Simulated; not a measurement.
The numbers below are computed, except where a source is named.
Cm3+, configuration [Rn] 5f6.5 7s0.5 (fractional occupations, a model configuration). Level of theory: scalar-relativistic Kohn-Sham, PBE, spin-polarised, spherical densities, finite nucleus; open shells are filled with parallel spins first (spin-orbit coupling, left out, can overturn this in heavy ions); Fermi nuclear charge, rms radius 5.8153 fm (a radial shooting solver on a logarithmic mesh with Libxc functionals).

Normalised radial functions P(r) = r R(r), r in bohr:

```
   r/bohr * 6p down (the largest magnitude, 0.929, reaches the edge; | marks zero)
   0.0029                             *
 0.003403                             |*
 0.003961                             |*
 0.004611                             |*
 0.005412                             |*
   0.0063                             |*
 0.007393                             | *
 0.008607                             | *
   0.0101                             | *
  0.01176                             |  *
   0.0138                             |  *
  0.01606                             |   *
  0.01885                             |   *
  0.02195                             |    *
  0.02575                             |    *
  0.02998                             |    *
   0.0349                             |    *
  0.04096                             |   *
  0.04768                             | *
  0.05596                             *
  0.06514                           * |
  0.07644                        *    |
  0.08899                       *     |
   0.1044                      *      |
   0.1216                       *     |
   0.1427                          *  |
   0.1661                             |*
   0.1934                             |     *
   0.2269                             |        *
   0.2642                             |        *
     0.31                             |     *
   0.3609                             *
   0.4235                      *      |
    0.493                *            |
   0.5786               *             |
   0.6735                  *          |
   0.7904                           * |
   0.9202                             |       *
     1.08                             |                 *
    1.257                             |                        *
    1.463                             |                          *
    1.717                             |                        *
    1.999                             |                    *
    2.346                             |              *
    2.731                             |        *
    3.205                             |    *
    3.731                             | *
    4.379                             |*
    5.098                             *
    5.982                             *
    6.964                             *
    8.173                             *
    9.514                             *
```

6p down: eigenvalue -50.185 eV, 4 radial nodes at r = 0.0562, 0.159, 0.364, 0.815 bohr, <r> = 1.65 bohr, 90 % of the charge inside 2.36 bohr.

The run behind this took 0.42 s of wall time on one thread (processor not recorded).
